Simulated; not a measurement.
The uranium ion U+, configuration [Rn] 5f4 6f1 (not the ground configuration).

Method: Dirac Kohn-Sham, BLYP, spin-unpolarised, spherical densities, point nucleus; open shells fill j = l - 1/2 first; computed with a radial shooting solver on a logarithmic mesh with Libxc functionals.

Energy parts (eV):
| part | energy |
|---|---|
| total | -764196.78 |
| kinetic | 937972.23 |
| electron-nucleus | -1973618.77 |
| Hartree | 284510.55 |
| exchange-correlation | -13060.78 |

Orbitals (lengths in bohr, moments of r in powers of bohr):
orbital  occ.  eigenvalue (eV)      <r>  small-component weight
1s1/2       2        -115850.0  0.01364                1.28e-01
2s1/2       2        -21639.00  0.05648                3.01e-02
2p1/2       2        -20860.83  0.04575                3.02e-02
2p3/2       4        -17029.97  0.05599                2.55e-02
3s1/2       2        -5464.857   0.1471                1.03e-02
3p1/2       2        -5112.369   0.1382                1.03e-02
3p3/2       4        -4229.673   0.1566                8.89e-03
3d3/2       4        -3673.699   0.1351                8.79e-03
3d5/2       6        -3494.721   0.1405                8.44e-03
4s1/2       2        -1395.385   0.3199                3.74e-03
4p1/2       2        -1236.827   0.3183                3.64e-03
4p3/2       4        -1006.709   0.3549                3.11e-03
4d3/2       4        -754.8376   0.3517                2.90e-03
4d5/2       6        -712.5510   0.3626                2.77e-03
4f5/2       6        -381.5395   0.3521                2.43e-03
4f7/2       8        -370.5271   0.3576                2.38e-03
5s1/2       2        -313.4220   0.6678                1.20e-03
5p1/2       2        -252.0045   0.6952                1.10e-03
5p3/2       4        -197.6431   0.7750                9.22e-04
5d3/2       4        -108.1550   0.8710                7.27e-04
5d5/2       6        -100.1476   0.8998                6.87e-04
5f5/2       4          -9.8640    1.547                2.73e-04
5f7/2       0          -9.1079    1.607                2.57e-04
6s1/2       2         -54.0541    1.489                2.84e-04
6p1/2       2         -36.6935    1.673                2.23e-04
6p3/2       4         -28.1825    1.918                1.69e-04
6f5/2       1          -2.3239    8.850                7.62e-06
6f7/2       0          -2.3104    8.910                8.00e-06

The highest occupied level is 6f5/2 at -2.324 eV. The configuration is held as typed, so some empty levels lie below it. Summed over all electrons, <r^2> = 146.1 bohr^2, which gives a Langevin (diamagnetic) susceptibility term of -116 x 10^-6 cm^3/mol.

Time and hardware: the calculation behind this took 0.4 s of wall time on one thread (processor not recorded).
